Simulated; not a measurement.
Q: Numerical settings for the actinium ion Ac22+, [Kr] 4d10 4f14 5s2 5p5. Method: scalar-relativistic Kohn-Sham, PBE, spin-polarised, spherical densities, point nucleus; open shells are filled with parallel spins first (spin-orbit coupling, left out, can overturn this in heavy ions); computed with a radial shooting solver on a logarithmic mesh with Libxc functionals. The defaults (mesh step 0.008 in ln r, mesh end at 40 bohr or more with all orbitals vanishing there, Anderson mixing 0.5 over 9 steps, residual threshold near 1e-9 with the energy settled to 1e-9 hartree or 1e-11 of itself, here a cap of 51 iterations) give E = -25523.612 hartree and 5p at -620.82 eV in 15 iterations. Run on one thread of a shared host, so times are rough (Arm Neoverse N1): 0.37 s of CPU time, 0.37 s wall, 15 iterations on 2476 mesh points. One setting is changed at a time: mesh step in ln r 0.12; mesh step in ln r 0.012; mesh step in ln r 0.02; mesh end (bohr) 20; mesh end (bohr) 1; residual threshold 1e-13; residual threshold 0.01; mixing 0.2; linear mixing, mixing 1; linear mixing, mixing 0.2; mixing history 3; iteration cap 2. Which runs fail to converge, and which converge to a wrong energy?

A: Not converged within the cap: mesh step in ln r 0.12; linear mixing, mixing 1; linear mixing, mixing 0.2; iteration cap 2. Settings that end as converged yet miss the energy by more than 1 mhartree: mesh end (bohr) 1 (+23.9 hartree).
